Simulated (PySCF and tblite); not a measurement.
Values are calculated unless marked as measured or tabulated.
**Rearrangement: stationary points, barriers and rates**

System: C₈H₆ClF, numbered as in [F:1][C:2]1=[CH:3][C@@:4]2([Cl:5])[C@H:6]3[C@@H:7]1[CH:8]=[CH:9][C@@H:10]23.

Motion: Cope rearrangement (breaking C4–C10, making C2–C8). The path came from a restrained scan, a climbing-image band and a saddle search at GFN2-xTB; energies are PBE0/pcSseg-1 + D3(BJ), IEF-PCM dimethylsulfoxide//PBE0-D3(BJ)/def2-SVP, thermal terms GFN2-xTB. Rate constants are transition-state-theory values, counting equivalent paths, without tunnelling. Programs: tblite and PySCF.

```tsv
point	symmetry	E(GFN2) kcal/mol	E(DFT) kcal/mol	ZPE change kcal/mol	lowest mode cm⁻¹	dipole D
start	C1	0.0	0.0	0.00	152	2.26
saddle	C1	8.4	11.9	-1.16	499i	1.25
end	C1	-0.9	0.2	-0.06	124	1.79
```

```
Electronic barrier                                      : 11.9 kcal/mol
Barrier with zero-point energy                          : 10.8 kcal/mol
ΔH‡ (298 K)                                             : 10.7 kcal/mol
ΔS‡ (298 K, symmetry apart)                             : -1.0 cal/(mol K)
Paths                                                   : 1 equivalent path
End point                                               : a different minimum
Mean lifetime of the start against this motion at 298 K : 17 µs
Cost                                                    : 7.4 min on 1 thread of Arm Neoverse V2 (shared host) (rough), peak memory 1.1 GiB, launched as `OMP_NUM_THREADS=1 python ens_run.py task.json out`
```

```json
{"T/K": "200", "ΔG‡ kcal/mol": "10.9", "k s⁻¹": "5.5", "ΔG kcal/mol": "0.2", "k back s⁻¹": "8.9"}
{"T/K": "250", "ΔG‡ kcal/mol": "10.9", "k s⁻¹": "1520", "ΔG kcal/mol": "0.2", "k back s⁻¹": "2280"}
{"T/K": "298", "ΔG‡ kcal/mol": "10.9", "k s⁻¹": "5.9×10⁴", "ΔG kcal/mol": "0.2", "k back s⁻¹": "8.4×10⁴"}
{"T/K": "350", "ΔG‡ kcal/mol": "11.0", "k s⁻¹": "9.9×10⁵", "ΔG kcal/mol": "0.2", "k back s⁻¹": "1.4×10⁶"}
{"T/K": "400", "ΔG‡ kcal/mol": "11.1", "k s⁻¹": "7.7×10⁶", "ΔG kcal/mol": "0.2", "k back s⁻¹": "1×10⁷"}
```

ΔG and ΔG‡ leave out symmetry numbers and mirror images; rates count paths: 1 out, 1 back.
